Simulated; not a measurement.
PBE exchange is replaced step by step with exact exchange (0 % is PBE, 25 % PBE0; no dispersion term), basis def2-SVP. System: C10H24O6Ti (relaxed from a model of cis-Ti(OEt)2(moe)2, whose bonding it doesn't keep). The state is a singlet with charge 0. Geometry: PBE-D4/def2-SVP.

Geometry of the singlet:

Cartesian coordinates in Å:
```
Ti -0.1515 0.8996 -0.0063
O -1.8211 1.5302 0.2626
C -2.5143 2.0699 1.3619
C -3.2859 0.9866 2.1093
H -1.7956 2.5752 2.0515
H -3.2151 2.8538 0.9890
H -3.8335 1.4135 2.9749
H -4.0200 0.4960 1.4376
H -2.5883 0.2069 2.4776
O -0.4696 -0.4969 -1.2086
C -1.1230 -0.3332 -2.4453
C -1.1631 -1.6480 -3.2187
H -2.1650 0.0402 -2.2827
H -0.6086 0.4512 -3.0558
H -1.6781 -1.5181 -4.1930
H -0.1372 -2.0221 -3.4178
H -1.7039 -2.4284 -2.6443
O 0.6856 1.2527 1.6197
C 0.8085 0.5062 2.7867
C 0.7443 -0.9816 2.4437
O -0.2741 -1.0915 1.4544
C -0.5592 -2.4139 1.0309
H -0.0166 0.7565 3.4993
H 1.7681 0.7207 3.3154
H 0.5002 -1.6027 3.3371
H 1.7139 -1.3409 2.0216
H 0.3692 -2.9522 0.7322
H -1.0625 -2.9862 1.8424
H -1.2131 -2.3255 0.1455
O 0.6136 2.1839 -1.0788
C 1.9947 2.3627 -1.2342
C 2.6499 1.0474 -1.6305
O 2.3529 0.1066 -0.6037
C 2.5944 -1.2312 -0.9890
H 2.4536 2.7266 -0.2821
H 2.2026 3.1249 -2.0216
H 3.7551 1.1614 -1.7529
H 2.2269 0.6978 -2.6035
H 1.9097 -1.5483 -1.8082
H 3.6523 -1.3765 -1.3094
H 2.4037 -1.8731 -0.1070
```

| exact exchange (%) | HOMO (eV) | LUMO (eV) | gap (eV) |
| --- | --- | --- | --- |
| 0 | -5.28 | -1.59 | 3.69 |
| 5 | -5.58 | -1.42 | 4.16 |
| 10 | -5.88 | -1.26 | 4.63 |
| 15 | -6.19 | -1.09 | 5.10 |
| 25 | -6.81 | -0.74 | 6.07 |
| 35 | -7.44 | -0.38 | 7.06 |

(1) Fit a straight line to the column «gap (eV)» against the share of exact exchange and predict its value at 50 %.

## Answers

(1) With x = exact exchange (%) and y = gap (eV): mean x = 15, mean y = 5.118; Σ(x − x̄)(y − ȳ) = 81.8, Σ(x − x̄)² = 850; slope b = 0.09624, intercept a = ȳ − b·x̄ = 3.674. The residuals of the fitted rows reach 0.02. At x = 50 the line gives 3.674 + (0.09624 × 50) = 8.49; the run gave 8.59, 0.10 more than the line.

Time and hardware: 7 timed runs behind this (inputs of 41 atoms) needed 3.2 to 8 s of wall time each (median 4.1 s), on one NVIDIA H100 GPU, with 2 threads of AMD EPYC 7R13. For example: PBE-D4/def2-SVP single point, 3.5 s. Launch command: `dft run in.yaml --threads 2 --pin off --events-out ev --progress --plain --max-ram 22528MiB --backend cuda --devices 0, --max-vram 18GiB`. The hosts and some GPUs were shared, so the times are rough. The program was a development build.
